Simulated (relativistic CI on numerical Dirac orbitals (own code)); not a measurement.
Calculated at this level of theory: Dirac-Coulomb-Breit CI, separate exchange-only KLI orbitals for each configuration, QED by a radiative potential, unscaled Slater integrals (own radial code, finite nucleus).

The strongest absorption lines from the ground level of an ion, among the configurations computed and to levels below about 3480 eV (vacuum wavelength in Å, gf): 3.6691 (2.7), 3.6813 (5.3), 3.6815 (4.8), 3.6918 (0.57), 3.6973 (0.54), 3.6993 (1.8), 3.9952 (0.96), 19.382 (0.7).

Q: Which ion is it?
A. Pt LII
B. Ra LXII
C. Ra LXIV
D. Ra LX

A: B. Ra LXII has 27 electrons and the ground level 3s²3p⁶3d⁹ ²D5/2; the strongest line goes to 3s²3p⁶3d⁸4f ²F°7/2. The pattern of lines fixes the number of electrons, and along that sequence the line energies rise steadily with the charge (about as its square where n changes within one kind of shell, about linearly where n is kept but much faster in heavy ions where fine structure, which grows about as Z⁴, sets the gap, and irregularly where shells cross), which fixes Z. Configurations outside the model, such as inner-shell arrays, can give stronger lines. At this charge energies of transitions that change n are usually good to better than 1 %, and those within a shell (Δn = 0) to a few per cent.

LS names give the leading component of a level, which can be under half, so a name can repeat, a term be missing and a line seem to break the LS rules.

Run time: the run behind this needed 0.61 s of wall time on one thread (processor not recorded).
